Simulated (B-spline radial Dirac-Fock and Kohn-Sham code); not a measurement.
# X-ray form factors of nobelium in several charge states

The computed values come from a radial atomic solver: Dirac-Fock densities.

Configurations: No⁵⁶⁺ [Kr] 4d10; No⁵⁹⁺ [Kr] 4d7; No⁶⁰⁺ [Kr] 4d6. The first column is f₀ of No⁵⁶⁺, the others are differences from it.

```
s (Å⁻¹)   No⁵⁶⁺  Δ No⁵⁹⁺  Δ No⁶⁰⁺
      0  46.000   -3.000   -4.000
   0.05  45.966   -2.995   -3.993
    0.1  45.864   -2.979   -3.972
   0.15  45.694   -2.952   -3.937
    0.2  45.459   -2.915   -3.888
   0.25  45.158   -2.868   -3.826
    0.3  44.796   -2.812   -3.751
   0.35  44.373   -2.746   -3.665
    0.4  43.893   -2.673   -3.567
   0.45  43.359   -2.591   -3.459
    0.5  42.774   -2.502   -3.342
    0.6  41.467   -2.306   -3.083
    0.7  40.006   -2.092   -2.799
    0.8  38.424   -1.865   -2.498
    0.9  36.757   -1.633   -2.190
      1  35.039   -1.402   -1.883
    1.1  33.304   -1.178   -1.585
    1.2  31.581   -0.965   -1.302
    1.4  28.274   -0.591   -0.803
    1.6  25.281   -0.300   -0.413
```
